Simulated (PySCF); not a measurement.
Job file and geometry (Å, from GFN2-xTB) of an NMR shielding run on `InChI=1S/C5H9FSeSi/c1-2-3-4-8-7-5-6/h4-5,8H2,1H3`, GIAO PBE0/pcSseg-1 NMR shielding, non-relativistic, gas phase in PySCF; density fitting, a coarse starting grid and PySCF grid level 2 are the driver's defaults:

```
$ OMP_NUM_THREADS=1 python probes_run.py task.json out

{"job": {"kind": "nmr", "xc": "PBE0", "basis": "pcSseg-1"}, "charge": 0, "multiplicity": 1}
C      2.297453     1.748044     0.186574
C      1.642704     0.458010     0.141687
C      1.099076    -0.609940     0.097610
C      0.413210    -1.883473     0.065165
Si    -1.283568    -1.791818     0.953843
Se    -2.798526    -0.625071    -0.336378
C     -1.888758     1.116913    -0.313733
F     -1.725196     1.563453     0.957273
H      1.662417     2.467974     0.703791
H      2.490569     2.107578    -0.824495
H      3.245052     1.667818     0.718846
H      0.275007    -2.191915    -0.975312
H      1.038077    -2.636306     0.550213
H     -1.891537    -3.117519     1.041811
H     -1.167066    -1.112498     2.240820
H     -2.516915     1.831422    -0.851860
H     -0.898996     1.019359    -0.767920
```

Task: What does the program print?

Result: 
```
coarse grid: 67192 points
cycle   1  E = -2985.6800487652  dE = -2.001e-01  |g| = 8.434e-01  |ddm| = 4.292e+00
cycle   2  E = -2985.6615967686  dE =  1.845e-02  |g| = 7.699e-01  |ddm| = 1.147e+00
cycle   3  E = -2985.7478273199  dE = -8.623e-02  |g| = 2.094e-01  |ddm| = 7.146e-01
cycle   4  E = -2985.7541422734  dE = -6.315e-03  |g| = 4.606e-02  |ddm| = 1.627e-01
cycle   5  E = -2985.7544750036  dE = -3.327e-04  |g| = 1.830e-02  |ddm| = 5.597e-02
cycle   6  E = -2985.7545470036  dE = -7.200e-05  |g| = 6.879e-03  |ddm| = 1.787e-02
cycle   7  E = -2985.7545587455  dE = -1.174e-05  |g| = 1.040e-03  |ddm| = 6.850e-03
cycle   8  E = -2985.7545589842  dE = -2.387e-07  |g| = 2.900e-04  |ddm| = 1.426e-03
final grid: 140992 points
cycle   9  E = -2985.7545540636  dE = -8.843e-09  |g| = 3.958e-04  |ddm| = 2.677e-03
cycle  10  E = -2985.7545540204  dE =  4.319e-08  |g| = 5.590e-04  |ddm| = 1.056e-03
cycle  11  E = -2985.7545541021  dE = -8.169e-08  |g| = 9.125e-05  |ddm| = 6.146e-04
cycle  12  E = -2985.7545541040  dE = -1.869e-09  |g| = 1.615e-05  |ddm| = 7.324e-05
cycle  13  E = -2985.7545541041  dE = -6.639e-11  |g| = 3.451e-06  |ddm| = 1.607e-05
converged SCF energy = -2985.7545541041

GIAO shielding tensors (ppm)
atom      isotropic    diamagn.    paramagn.     s11        s22        s33       span
  0 C      182.228     253.704     -71.476    174.269    175.171    197.245     22.976
  1 C      103.016     268.346    -165.329     18.356     24.401    266.292    247.935
  2 C      103.887     263.950    -160.063     14.967     23.442    273.253    258.286
  3 C      177.726     256.192     -78.466    173.562    176.447    183.170      9.608
  4 Si     379.559     878.366    -498.807    321.192    396.590    420.895     99.703
  5 Se    1789.228    3001.242   -1212.014   1323.122   1722.774   2321.789    998.667
  6 C       98.353     244.650    -146.297     43.265     91.409    160.385    117.120
  7 F      397.733     475.647     -77.915    339.991    382.550    470.657    130.667
  8 H       29.717      31.691      -1.974     24.013     29.349     35.788     11.774
  9 H       29.804      29.519       0.285     24.723     27.881     36.808     12.085
 10 H       29.713      26.946       2.767     24.356     27.545     37.238     12.882
 11 H       29.574      30.413      -0.839     25.992     27.602     35.128      9.136
 12 H       29.670      28.118       1.552     23.691     28.146     37.173     13.482
 13 H       26.970      27.615      -0.646     22.528     25.116     33.265     10.737
 14 H       26.316      28.611      -2.296     22.519     24.826     31.603      9.084
 15 H       25.856      28.995      -3.139     19.933     25.950     31.685     11.752
 16 H       24.451      32.652      -8.201     20.732     22.757     29.865      9.132
```

Relativistic effects, spin–orbit coupling among them, are left out; they matter for Se and for the light atoms bonded to it.

Size and cost of the density-fitted run: 212 basis functions, 110 s wall time on 1 thread of an Intel Xeon, shared host; peak memory 0.93 GiB.
